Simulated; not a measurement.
Reactions of FGe2H5O, SMILES `[OH][GeH]([F])[GeH3]`.

Program: an electronic-structure code. Geometries: PBE0-D4/def2-TZVP. ΔE: electronic, gas phase. CBS: MP2 limit from def2 TZ/QZ plus the TZ coupled-cluster correction, frozen cores. This one scheme is used for every species. Functionals use def2-TZVPP. For Ge outer-core shells are correlated without core-valence functions, which leaves a few kJ/mol of doubt a bond. Scalar relativity is left out up to krypton. Each species was taken in one conformer, which may not be the lowest. Close contacts that the SMILES don't draw, and that count in the energies: H···Al 1.95 Å in `CB[NH][AlH2]`.

```json
{"reaction": "`[OH][GeH]([F])[GeH3]` + H₂S → `[OH][GeH]([F])[SH]` + GeH₄", "r2SCAN-D4 (kJ/mol)": "-30", "CCSD(T)/CBS(def2) (kJ/mol)": "-26"}
{"reaction": "`[OH][GeH]([F])[GeH3]` + H–F → `[OH][GeH]([F])[F]` + GeH₄", "r2SCAN-D4 (kJ/mol)": "-55", "CCSD(T)/CBS(def2) (kJ/mol)": "-45"}
{"reaction": "`[OH][GeH]([F])[GeH3]` + `NCS` → `S[CH2][GeH3]` + `[NH2][GeH]([OH])[F]`", "r2SCAN-D4 (kJ/mol)": "-55", "CCSD(T)/CBS(def2) (kJ/mol)": "-65"}
{"reaction": "`[OH][GeH]([F])[GeH3]` → `[F][GeH2][O][GeH3]`", "r2SCAN-D4 (kJ/mol)": "0", "CCSD(T)/CBS(def2) (kJ/mol)": "-4"}
{"reaction": "`[OH][GeH]([F])[GeH3]` + `CB[NH][AlH2]` → `[CH3][GeH]([F])[GeH3]` + `OB[NH][AlH2]`", "r2SCAN-D4 (kJ/mol)": "-72", "CCSD(T)/CBS(def2) (kJ/mol)": "-78"}
{"reaction": "`[OH][GeH]([F])[GeH3]` + `[SiH3]S` → `[OH][GeH]([F])[S][SiH3]` + GeH₄", "r2SCAN-D4 (kJ/mol)": "-36", "CCSD(T)/CBS(def2) (kJ/mol)": "-35"}
{"reaction": "`[OH][GeH]([F])[GeH3]` + `OC(F)(F)F` → `FC(F)(F)[O][GeH3]` + `[OH][GeH2][F]`", "r2SCAN-D4 (kJ/mol)": "-2", "CCSD(T)/CBS(def2) (kJ/mol)": "-4"}
{"reaction": "`[OH][GeH]([F])[GeH3]` + HCl → `[F][GeH]([Cl])[GeH3]` + H₂O", "r2SCAN-D4 (kJ/mol)": "-41", "CCSD(T)/CBS(def2) (kJ/mol)": "-41"}
{"reaction": "`[OH][GeH]([F])[GeH3]` + H₂O → `[OH][GeH]([OH])[GeH3]` + H–F", "r2SCAN-D4 (kJ/mol)": "41", "CCSD(T)/CBS(def2) (kJ/mol)": "35"}
{"reaction": "`[OH][GeH]([F])[GeH3]` + `C[SiH2]F` → `F[SiH2][CH2][GeH3]` + `[OH][GeH2][F]`", "r2SCAN-D4 (kJ/mol)": "44", "CCSD(T)/CBS(def2) (kJ/mol)": "35"}
```

Largest T1 diagnostic: 0.012, for `OB[NH][AlH2]`.

Wall times of runs on species here (2 to 11 atoms): PBE0-D4/def2-TZVPP single point (24 runs), 0.15 to 7 s each on 2 to 4 threads; r2SCAN-D4/def2-TZVPP single point (24 runs), 0.45 to 8 s each on 2 to 4 threads; PBE0-D4/def2-TZVP relaxation (24 runs), 0.6 to 79 s each on 2 to 4 threads, plus one NVIDIA H100 GPU for 2 of the runs; CCSD(T)/def2-TZVPP single point (24 runs), 0.25 s to 6.8 min each on 2 to 4 threads, plus one NVIDIA H100 GPU for 5 of the runs; PBE0-D4/def2-TZVP vibrational analysis (20 runs), 0.8 s to 3.1 min each on 2 to 4 threads. They ran on various AMD EPYC and Arm Neoverse processors (where recorded). Some hosts and some GPUs were shared, and the program was a development build.
